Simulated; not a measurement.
Eu+, 62 electrons, occupied as [Xe] 4f7 6s0.75 6p0.25 (fractional occupations, a model configuration). Calculated with a radial shooting solver on a logarithmic mesh with Libxc functionals: scalar-relativistic Kohn-Sham, PBE, spin-unpolarised, spherical densities, finite nucleus; Fermi nuclear charge, rms radius 5.1115 fm.

Unscreened Slater integrals over Kohn-Sham orbitals (cm^-1). Empty in this configuration: 5d.

integral,value
"F0(6p,6p)",39996
"F2(6p,6p)",21855
"F0(6p,6s)",44317
"G1(6p,6s)",27050
"F0(6p,4f)",52423
"F2(6p,4f)",6298.2
"G2(6p,4f)",1737.2
"G4(6p,4f)",1534.3
"F0(6p,5p)",50781
"F2(6p,5p)",10753
"G0(6p,5p)",2046.9
"G2(6p,5p)",2709.8
"F0(6p,5d)",47577
"F2(6p,5d)",17982
"G1(6p,5d)",12786
"G3(6p,5d)",9176.8
"F0(6s,6s)",51323
"F0(6s,4f)",66512
"G3(6s,4f)",2843.9
"F0(6s,5p)",63751
"G1(6s,5p)",4989.7
"F0(6s,5d)",57695
"G2(6s,5d)",19746
"F0(4f,4f)",216060
"F2(4f,4f)",98858
"F4(4f,4f)",61321
"F6(4f,4f)",43924
"F0(4f,5p)",143550
"F2(4f,5p)",51209
"G2(4f,5p)",29590
"G4(4f,5p)",22127
"F0(4f,5d)",93434
"F2(4f,5d)",22412
"F4(4f,5d)",11037
"G1(4f,5d)",12994
"G3(4f,5d)",9448.8
"G5(4f,5d)",6946.4
"F0(5p,5p)",121770
"F2(5p,5p)",65399
"F0(5p,5d)",87226
"F2(5p,5d)",38500
"G1(5p,5d)",43017
"G3(5p,5d)",26200
"F0(5d,5d)",71487
"F2(5d,5d)",35679
"F4(5d,5d)",23001

Derived for the open shells (J is the average intra-shell exchange parameter used in DFT+U). 4f: F4/F2 = 0.620, F6/F2 = 0.444, J = (286 F2 + 195 F4 + 250 F6)/6435 = 7958 cm^-1. 6p: J = F2/5 = 4371 cm^-1.

Time and hardware: the run behind this took 0.2 s of wall time on one thread (processor not recorded).
